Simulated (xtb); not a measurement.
I4Ti (SMILES [I][Ti]([I])([I])[I]), singlet, geometry from GFN2-xTB (such geometries of metal compounds can be far from the true shape).

The xtb input:
```
$ xtb mol.xyz --gfn 0 --alpb water --json

# file mol.xyz
5

Ti    -0.00000000     0.00000000    -0.00000000
I      2.09524070    -0.59546698    -1.49603154
I      0.78783176     0.44202976     2.48327520
I     -1.17364265     2.16819622    -0.95090116
I     -1.70942982    -2.01475900    -0.03634250
```

Problem. What does this run give for the HOMO-LUMO gap, total energy, partial charges in atom order?

Solution. 
```
Quantity                                                                  Value
-----------------------------  ------------------------------------------------
HOMO-LUMO gap                                                           3.42 eV
total energy                                                        -15.8715 Eh
partial charges in atom order  Ti1 0.90, I2 -0.22, I3 -0.22, I4 -0.22, I5 -0.22
```
